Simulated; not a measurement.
Species: BaCl, charge 1, multiplicity 1. 
Geometry from a B3LYP-D3(BJ)/def2-TZVP optimisation:
```
Ba
Cl 1 2.5964
```
Charge +1, spin multiplicity 1.

Quantity: vertical triplet-singlet gap (E(triplet) - E(singlet); each state is the SCF solution reached for its spin), in kJ/mol. Frozen core in correlated methods unless marked; unrestricted references for open shells; no spin-orbit coupling. Frozen are the shells of the preceding noble gas and the d and f shells that filled before the atom's block. The outer core of K, Ca and their heavier congeners is not correlated, a term that matters for these elements. Past Kr the def2 sets carry scalar-relativistic core potentials. 

```csv
level,program,vertical triplet-singlet gap (kJ/mol)
HF/def2-TZVPPD,unnamed code,447.8
SVWN5/def2-TZVPD,unnamed code,538.4
r2SCAN/def2-TZVPD,unnamed code,534.5
B3LYP/def2-TZVPD,unnamed code,516.0
wB97X-V/def2-TZVPD,unnamed code,540.0
RI-MP2/def2-TZVPPD,unnamed code,556.8
```
